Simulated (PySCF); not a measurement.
From one molecule to another.

First species: C6H7O2PSi.
Geometry (GFN2-xTB, Å), atoms numbered from 1 in this order:
```
atom  x, y, z in Å
C1     4.739   -1.435   -1.036
C2     3.750   -0.971   -0.528
C3     2.633   -0.447    0.041
C4     1.656    0.022    0.573
C5     0.466    0.572    1.157
Si6   -0.943    0.635   -0.137
P7    -1.760   -1.402   -0.479
O8    -2.141    1.535    0.648
C9    -3.395    1.184    0.651
O10   -3.852    0.211    0.126
H11    5.600   -1.840   -1.475
H12    0.677    1.574    1.535
H13    0.168   -0.049    2.008
H14   -0.598    1.550   -1.231
H15   -0.610   -1.899   -1.089
H16   -2.382   -1.137   -1.685
H17   -4.013    1.909    1.209
```

Second species: C4H12O3Si2.
SMILES: `C[SiH2][C@@H]([SiH3])OC(=O)OC`

Levels: PBE0/pcSseg-1 for dipole moment, HOMO energy, LUMO energy and HOMO–LUMO gap; GFN2-xTB for rotational constant A and rotational constant C. Geometries: GFN2-xTB. All species are isolated and taken at one optimised geometry, non-relativistic unless stated; the electronic structure was computed with PySCF and density fitting.

The conformers computed, where there is a choice (atom-mapped SMILES and torsion angles):
- `[CH:1]#[C:2][C:3]#[C:4][CH2:5][Si@@H:6]([PH2:7])[O:8][CH:9]=[O:10]`: C4–C5–Si6–P7 75°, C5–Si6–O8–C9 -135°, Si6–O8–C9–O10 0°, H–P7–Si6–C5 -68°, H–P7–Si6–C5 -162°
- `[CH3:1][O:2][C:3](=[O:4])[O:5][C@H:6]([SiH3:7])[SiH2:8][CH3:9]`: C1–O2–C3–O4 -1°, O2–C3–O5–C6 -178°, C3–O5–C6–Si7 -99°, O5–C6–Si8–C9 63°

Values for the first species:

| Item | Value |
| --- | --- |
| Dipole moment | 1.72 D |
| HOMO energy | -7.23 eV |
| LUMO energy | -0.71 eV |
| HOMO–LUMO gap | 6.52 eV |
| Rotational constant A | 2.472 GHz |
| Rotational constant C | 0.363 GHz |

**Question.** Estimate the same properties for the second species, and the change in each.

**Answer.** 
```tsv
property	first	second	second less first
dipole moment	1.72 D	0.81 D	-0.91 D
HOMO energy	-7.23 eV	-7.94 eV	-0.71 eV
LUMO energy	-0.71 eV	0.60 eV	+1.31 eV
HOMO–LUMO gap	6.52 eV	8.54 eV	+2.02 eV
rotational constant A	2.472 GHz	1.662 GHz	-0.810 GHz
rotational constant C	0.363 GHz	0.550 GHz	+0.187 GHz
```

On the first: A dipole of 1.72 D is allowed in C1, and pure rotational transitions are dipole-allowed. In atomic units the dipole is 0.68 e·bohr (1 au = 2.5417 D).

On the second: The dipole matches unit charges of opposite sign 0.17 Å apart (1 e·Å = 4.8032 D).

Of two timed runs behind this (PBE0/pcSseg-1 NMR shielding; inputs of 17 to 21 atoms), the shorter needed 71 s of wall time and the longer 2.2 min, on one thread of AMD EPYC or Intel Xeon Platinum 8488C. The hosts were shared with other jobs.
